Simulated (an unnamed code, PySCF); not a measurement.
C₂H₆N₂Si₂, SMILES C1=NC=N[SiH2][SiH2]1.

Geometry: r2SCAN-D4/def2-SVP. The structure was generated by enumeration, and PubChem lists no compound with its InChIKey, so it may never have been made.

Vertical ionisation energy (IE) and electron affinity (EA) in eV. Rows of orbital energies are one-electron estimates. Where ΔSCF, EOM or ADC give a negative EA the extra electron is unbound and the value depends on the basis.

```tsv
level	IE	EA
−ε(HOMO), −ε(LUMO), r2SCAN/def2-TZVP (PySCF)	5.70	3.22
−ε(HOMO), −ε(LUMO), PBE/def2-TZVP (PySCF)	5.48	3.33
ΔSCF, PBE0/def2-SVPD (unnamed code), final states of multiplicity 2 and 2	8.51	0.68
ΔSCF, PBE/def2-SVPD (unnamed code), final states of multiplicity 2 and 2	___	___
```

### Question
Fill in the missing entries. (An estimate is asked for; the answer gives what the named calculation found.)

### Answer

- ΔSCF, PBE/def2-SVPD (unnamed code), final states of multiplicity 2 and 2, IE: 8.24
- ΔSCF, PBE/def2-SVPD (unnamed code), final states of multiplicity 2 and 2, EA: 0.73

### Question
What vertical singlet–triplet gap does ΔSCF give with PBE0/def2-SVPD (unnamed code) and with PBE/def2-SVPD (unnamed code)? (An estimate is asked for; the answer gives what the named calculation found.)

### Answer
2.31 and 2.04 eV (triplet above singlet where positive).
